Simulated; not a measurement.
Calculated with an electronic-structure code (gas phase, PBE0-D4/def2-TZVP geometries, no zero-point term in ΔE). CCSD(T)/CBS adds triple-zeta CCSD(T) − MP2 to the extrapolated MP2 energy (def2 sets, frozen cores). This one scheme is used for every species. Functionals use def2-TZVPP. Each species was taken in one conformer, which may not be the lowest.

`C=C[O][AlH2]` + `CC(=O)O` → `C=COC(C)=O` + `[OH][AlH2]`  (substitution at a C–O bond)

```tsv
level	ΔE (kcal/mol)	difference from CCSD(T)/CBS
LDA (SPW92)	0.8	0.6
revPBE-D4	1.1	0.9
r2SCAN-D4	0.9	0.7
PBE0-D4	1.5	1.3
LC-ωPBE	1.4	1.2
RPA@PBE/def2-TZVPP	0.5	0.3
MP2/def2-SVP	2.3	2.1
CCSD/def2-SVP	2.6	2.4
MP2/def2-TZVPP	0.3	0.1
MP2/CBS(def2)	0.1	-0.1
CCSD(T)/CBS	0.2	0
```

Largest T1 diagnostic among the species: 0.015.

Leaving LDA and LC-ωPBE aside and taking each functional with its dispersion term where it has one, the values, not all of them listed here, spread over 0.7 kcal/mol, from r2SCAN-D4 to BHLYP-D4. In def2-TZVPP, CCSD(T) changes the Hartree–Fock value by −2.0 kcal/mol (the triples alone add −0.4 kcal/mol) and MP2 changes it by −2.1 kcal/mol.

CCSD(T)/CBS has its own doubt, a few kJ/mol and more with outer-core shells, so smaller differences from it don't rank the levels.

Wall times of runs on species here (5 to 12 atoms): revPBE-D4/def2-TZVPP single point (4 runs), 0.5 to 2.3 s each; PBE0-D4/def2-TZVP vibrational analysis (4 runs), 22 s to 3.3 min each. They ran on 2 to 4 threads of Arm Neoverse V1 (where recorded). Some hosts were shared, and the program was a development build.
